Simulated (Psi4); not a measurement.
Psi4 was given this input:
```
memory 2 GB

molecule mol {
0 4
C    -0.703286    0.486303   -0.882525
C     0.073870   -0.400290   -0.180430
C     0.638166   -0.133428    1.041582
H    -1.125091    0.233430   -1.837728
H    -0.912711    1.466713   -0.491781
H     0.253625   -1.374346   -0.619483
H     1.240627   -0.859497    1.555529
H     0.491049    0.818197    1.521698
}

set {
  basis sto-3g
  reference uks
}

energy('m06-2x')
print_variables()
```

Q: What total energy does M06-2X/STO-3G (Psi4) give?

A: -115.5418 Eh

Q: What is the computed <S^2> (M06-2X/STO-3G)?

A: 3.761

Q: Predict the number of basis functions from M06-2X/STO-3G.

A: 20

These values belong to the allyl radical set to a quartet, which is an excited state: its ground state is a doublet.
